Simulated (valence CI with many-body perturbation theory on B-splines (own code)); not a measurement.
**Rn14+: one-electron terms**

Calculated by relativistic CI+MBPT: four valence electrons over a frozen Dirac-Fock core [Xe] 4f14, radial functions for each j: 9 s, 9 p, 10 d, 8 f, 5 g, 3 h, 1 i, with the one-electron correlation potential Σ1 (screened to all orders), the two-electron term Σ2, the three-electron term Σ3, Breit, model QED; selected single and double excitations, second order for the rest (own B-spline code, finite nucleus).

No measured spectrum was set against this ion. As an estimate, terms of the open shell hold to 2 to 4 % of their energy, and close levels can change places. The list stops below the first excitations out of the core. Only levels of the ground parity were solved; by the run's estimate the other parity begins above the list, which can be wrong where configurations are misplaced.

These are the spectroscopic orbitals of the CI (the correlating ones are not listed), shaped by the core and the other valence electrons. h is the expectation value of the core's Dirac-Fock operator, without the valence repulsion; Σ1 is computed up to l = 3 at one energy for each symmetry, that of its lowest orbital but kept below the first core excitation, so for empty shells it is not the orbital's own correlation shift; Breit and QED include the response of the core.

```tsv
Orbital	h (hartree)	Σ1 (cm⁻¹)	Breit (cm⁻¹)	QED (cm⁻¹)	⟨r⟩ (bohr)
6s1/2	-10.335	-12686	1122	1064	1.423
7s1/2	-6.4806	-4482	553	516	2.282
8s1/2	-4.4631	-2225	308	290	3.339
6p1/2	-9.5016	-10815	1693	45.2	1.508
7p1/2	-6.0542	-4186	863	23.7	2.402
8p1/2	-4.2143	-2159	490	13.9	3.496
6p3/2	-8.9864	-8446	808	113	1.604
7p3/2	-5.794	-3483	428	60.0	2.515
8p3/2	-4.0631	-1844	284	35.3	3.631
5d3/2	-13.441	-16872	1399	-315	0.9362
6d3/2	-7.6759	-5962	551	-81.9	1.779
7d3/2	-5.0981	-2830	292	-41.3	2.776
5d5/2	-13.205	-15780	610	-190	0.9568
6d5/2	-7.5783	-5857	288	-41.5	1.804
7d5/2	-5.0462	-2808	161	-20.4	2.807
5f5/2	-9.5642	-22274	-118	-168	1.187
6f5/2	-6.0384	-6564	-9.6	-66.9	2.147
5f7/2	-9.5227	-20209	-357	-138	1.195
6f7/2	-6.0159	-6164	-120	-53.6	2.157
5g7/2	-6.6659		-120	-31.8	1.634
5g9/2	-6.6681		-140	-29.9	1.633
```

Among the shells of the start configuration 5d4, Σ1 is largest in size for 5d3/2, where it is 0.57 % of h.

Lowest root of each symmetry, sizes in configuration state functions:

```csv
J,Parity,Roots,Reference,Variational,Second order,Change by selected CI (cm⁻¹),Change by second order (cm⁻¹)
0,even,6,21,13381,185777,-9457,-5
1,even,5,44,23640,467094,-7907,-11
2,even,9,64,28468,718369,-8314,-23
3,even,7,58,26004,860531,-8996,-43
4,even,8,50,26738,976839,-9317,-53
5,even,3,29,27825,711710,-8878,-38
6,even,3,15,27432,636429,-8992,-22
```

Run time: the run behind this took 2.9 min on one thread of Arm Neoverse V2. The host was shared, so the time is rough.
